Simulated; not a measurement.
The gradient vanishes at this geometry of SiHCl.

```xyz
3

Si     0.1554    -0.0423     0.8095
H      1.2057    -0.3348    -0.2627
Cl    -1.3610     0.3771    -0.5468
```
Charge 0, spin multiplicity 1.

Minimum or saddle, according to PBE0/def2-TZVP, unrestricted?

Minimum. Modes (cm⁻¹): 525, 811, 2020. No other multiplicity that converged ends lower. At this point <S²> = 0.00.
